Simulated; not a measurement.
`[SiH3]O[SiH2]CCl` + H₂Te → `ClC[TeH]` + `[SiH3]O[SiH3]`  (substitution at a C–Si bond)

Isolated molecules relaxed with PBE0-D4/def2-TZVP; ΔE leaves out vibrations. CCSD(T)/CBS is the MP2 limit (def2-TZVPP, def2-QZVPP) plus CCSD(T) − MP2 in def2-TZVPP, frozen cores. DFT in def2-TZVPP. Elements past krypton have def2 core potentials. For Te outer-core shells are correlated without core-valence functions, which leaves a few kJ/mol of doubt a bond. Each species was taken in one conformer, which may not be the lowest.

| level | ΔE (kJ/mol) | difference from CCSD(T)/CBS |
| --- | --- | --- |
| PBE-D4 | 50.0 | 3.8 |
| PBE0-D4 | 53.4 | 7.2 |
| ωB97M-V | 55.3 | 9.1 |
| PBE | 46.2 | 0.0 |
| r2SCAN | 52.8 | 6.6 |
| r2SCAN0 | 54.6 | 8.4 |
| LC-ωPBE | 53.6 | 7.4 |
| MP2/def2-QZVPP | 42.4 | -3.8 |
| MP2/CBS(def2) | 41.1 | -5.1 |
| CCSD/CBS(def2) | 47.1 | 0.9 |
| CCSD(T)/CBS | 46.2 | 0 |

Problem. What do rigid-rotor, harmonic-oscillator terms from PBE0-D4/def2-TZVP frequencies (298.15 K, 1 bar) make of the CCSD(T)/CBS value? (Estimate.)

Solution. The calculation gave: ΔZPE = +3.7 kJ/mol, ΔH = +49.4 kJ/mol, ΔS = 33 J/(mol·K), ΔG = +39.6 kJ/mol. Modes under 50 cm⁻¹ make the entropy rough.

Largest T1 diagnostic among the species: 0.011.

Leaving LDA and LC-ωPBE aside and taking each functional with its dispersion term where it has one, the values, not all of them listed here, spread over 10.6 kJ/mol, from B2PLYP to r2SCAN0-D4. LDA lies +12.4 kJ/mol from PBE without D4. The D4 term adds +5.6 kJ/mol with B3LYP and +3.6 kJ/mol with PBE0; it sums over pairs of atoms, weighted by their polarisabilities, and B3LYP, whose exchange is more repulsive, gets the larger term. From BLYP to BHLYP (50 % exact exchange), in def2-TZVPP and without D4, ΔE moves by +9.5 kJ/mol.

CCSD(T)/CBS has its own doubt, a few kJ/mol and more with outer-core shells, so smaller differences from it don't rank the levels.

B3LYP here is the variant with VWN-RPA as its local correlation; programs differ in this.

Wall times of runs on species here (3 to 12 atoms): PBE-D4/def2-TZVPP single point (4 runs), 0.3 to 3.5 s each; LC-wPBE/def2-TZVPP single point (3 runs), 1.2 to 3.5 s each; r2SCAN0-D4/def2-TZVPP single point (4 runs), 0.5 to 8 s each; wB97M-V/def2-TZVPP single point (4 runs), 0.95 to 16 s each; PBE0-D4/def2-TZVP relaxation (4 runs), 1.4 to 65 s each; PBE0-D4/def2-TZVP vibrational analysis (4 runs), 1.5 s to 3.6 min each. They ran on 2 to 4 threads of Arm Neoverse V1 or Arm Neoverse V2 (where recorded). Some hosts were shared with other jobs. The program was a development build.
